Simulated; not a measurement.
Isolated molecules relaxed with PBE0-D4/def2-TZVP; ΔE leaves out vibrations. CBS: MP2 limit from def2 TZ/QZ plus the TZ coupled-cluster correction, frozen cores. This one scheme is used for every species. Functionals use def2-TZVPP. def2 core potentials past Kr. For Br, Sb outer-core shells are correlated without core-valence functions, which leaves a few kJ/mol of doubt a bond. Scalar relativity is left out up to krypton. One conformer a species, not always the lowest.

Consider the ligand exchange at the Sb–Br bond: `[OH][SbH][Br]` + `C=N` → `C=[N][SbH][OH]` + HBr.

```
       level  ΔE (kJ/mol)
CAM-B3LYP-D4         89.5
        PBE0         97.5
     r2SCANh         94.9
   CAM-B3LYP         91.6
```

**Question.** What does CCSD(T)/CBS give? (Best estimate.)

**Answer.** The program gave: +91.3 kJ/mol. The listed levels differ from it by -1.8, 6.2, 3.6, 0.3 kJ/mol.

Largest T1 diagnostic among the species: 0.015.

The D4 term adds −4.0 kJ/mol with B3LYP and −2.2 kJ/mol with PBE0; it sums over pairs of atoms, weighted by their polarisabilities, and B3LYP, whose exchange is more repulsive, gets the larger term. From r2SCAN to r2SCAN0 (25 % exact exchange), in def2-TZVPP and without D4, ΔE moves by +3.7 kJ/mol.

B3LYP here is the variant with VWN-RPA as its local correlation; programs differ in this.

CCSD(T)/CBS has its own doubt, a few kJ/mol and more with outer-core shells, so smaller differences from it don't rank the levels.

Wall-clock times of runs on species here (2 to 8 atoms): PBE0-D4/def2-TZVPP single point (4 runs), 0.5 to 2.9 s each; B3LYP-D4/def2-TZVPP single point (4 runs), 0.55 to 4.2 s each; PBE0-D4/def2-TZVP relaxation (4 runs), 2.5 to 36 s each; PBE0-D4/def2-TZVP vibrational analysis (4 runs), 3.5 s to 1.9 min each. They ran on 2 threads of AMD EPYC 7R13 or Arm Neoverse V2 (where recorded). Some hosts were shared, and the program was a development build.
